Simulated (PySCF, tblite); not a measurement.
Isomers of C8H8F2O, one GFN2-xTB conformer each. Single-point energies are computed at PBE0/pcSseg-1 (PySCF, gas phase, no added dispersion term), electronic only.

Question: Rank them by PBE0/pcSseg-1 energy, lowest first (kcal/mol).
A. `[CH2:1]=[C:2]1[CH:3]=[C:4]([CH2:5][O:6][CH3:7])[C:8]([F:9])=[C:10]1[F:11]` with C3–C4–C5–O6 0°, C4–C5–O6–C7 180°
B. `[CH2:1]=[C:2]([CH3:3])[C@@:4]1([F:5])[CH2:6][C:7](=[O:8])[CH:9]=[C:10]1[F:11]` with C1–C2–C4–F5 -13°

Answer: B (0.0), A (31.2).

As drawn, the lower has a C=O bond, which the higher lacks. GFN2-xTB itself gives, in the same order: 0.0, 15.1. Both levels put the same isomer lowest.

Q: Which frontier levels, dipoles and rotational constants go with these structures?

A: 
| SMILES | HOMO (eV, PBE0/pcSseg-1) | LUMO (eV) | dipole (D) | A, B, C (MHz) |
| --- | --- | --- | --- | --- |
| C=C(C)[C@@]1(F)CC(=O)C=C1F | -7.58 | -1.74 | 2.12 | 1560, 932.4, 845.2 |
| C=C1C=C(COC)C(F)=C1F | -6.36 | -2.08 | 2.13 | 2045, 649.1, 495.8 |

Q: What happens when harmonic zero-point energies from GFN2-xTB frequencies are added?

A: 
```
                    SMILES  ZPE (kcal/mol)  electronic (kcal/mol)  with ZPE (kcal/mol)
C=C(C)[C@@]1(F)CC(=O)C=C1F            87.2                    0.0                  0.0
      C=C1C=C(COC)C(F)=C1F            86.6                   31.2                 30.6
```

The zero-point energies span 0.6 kcal/mol. The order is unchanged.

Wall-clock times with 19 atoms in the input, where recorded: PBE0/pcSseg-1 NMR shielding in PySCF (2 runs), 58 to 77 s each. They ran on one thread of Intel Xeon Platinum 8375C (where recorded). Each time covers all that its run computed. Some hosts were shared with other jobs.
